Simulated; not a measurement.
Reactions of CH$_{7}$ClOSi$_{2}$ (`[SiH3]O[SiH2]CCl`).

Isolated molecules relaxed with PBE0-D4/def2-TZVP; ΔE leaves out vibrations. CCSD(T)/CBS is the MP2 limit (def2-TZVPP, def2-QZVPP) plus CCSD(T) − MP2 in def2-TZVPP, frozen cores. This one scheme is used for every species. Functionals use def2-TZVPP. Elements past krypton have def2 core potentials. For Se, Sn outer-core shells are correlated without core-valence functions, which leaves a few kJ/mol of doubt a bond. Scalar relativity is left out up to krypton. One conformer a species, not always the lowest.

```
                                                                 reaction  ωB97X-V (kcal/mol)  CCSD/CBS(def2) (kcal/mol)
   `[SiH3]O[SiH2]CCl` + `[NH2][AlH2]` → `[AlH2][NH][SiH2]O[SiH3]` + `CCl`               -17.3                      -18.0
                         `[SiH3]O[SiH2]CCl` + H₂ → `C[SiH2]O[SiH3]` + HCl               -22.1                      -23.5
                   `[SiH3]O[SiH2]CCl` + CH₃SH → `CS[SiH2]O[SiH3]` + `CCl`               -16.4                      -16.5
                 `[SiH3]O[SiH2]CCl` + H₂Se → `ClC[SiH2][SeH]` + `O[SiH3]`                12.3                       12.1
`[SiH3]O[SiH2]CCl` + `O[Si]O[SiH3]` → `[SiH3]O[Si]O[SiH3]` + `O[SiH2]CCl`                 2.6                        2.2
                       `[SiH3]O[SiH2]CCl` + H₂O → `OC[SiH2]O[SiH3]` + HCl                 8.3                       10.1
          `[SiH3]O[SiH2]CCl` + `O[SiH3]` → `[SiH3]O[SiH2]O[SiH3]` + `CCl`               -30.9                      -32.1
                   `[SiH3]O[SiH2]CCl` + CH₃OH → `CO[SiH2]CCl` + `O[SiH3]`                 4.5                        5.0
          `[SiH3]O[SiH2]CCl` + `N[SiH3]` → `[SiH3]N[SiH2]O[SiH3]` + `CCl`               -18.7                      -19.3
     `[SiH3]O[SiH2]CCl` + `[OH][SnH3]` → `[SiH3][O][SnH3]` + `O[SiH2]CCl`                -0.3                       -0.5
```

Give the CCSD(T)/CBS values in the same order. (Estimate.)

The calculation gave: -17.7, -22.2, -16.8, 11.4, 2.2, 10.5, -31.2, 4.8, -19.1, -0.5 kcal/mol.

Largest T1 diagnostic: 0.014, for `O[Si]O[SiH3]`.

Wall times of runs on species here (2 to 14 atoms): PBE0-D4/def2-TZVPP single point (24 runs), 0.05 to 6.5 s each on 2 to 4 threads, plus one NVIDIA H100 GPU for one of the runs; CCSD(T)/def2-TZVPP single point (24 runs), 0.1 s to 6 min each on 2 to 4 threads, plus one NVIDIA H100 GPU for 3 of the runs; MP2/def2-QZVPP single point (12 runs), 4.3 to 39 s each on 2 to 4 threads, plus one NVIDIA H100 GPU for one of the runs; PBE0-D4/def2-TZVP vibrational analysis (20 runs), 0.15 s to 6.1 min each on 2 to 4 threads. They ran on various AMD EPYC, Arm Neoverse and Intel Xeon processors (where recorded). Some hosts and some GPUs were shared, so the times are rough. The program was a development build.
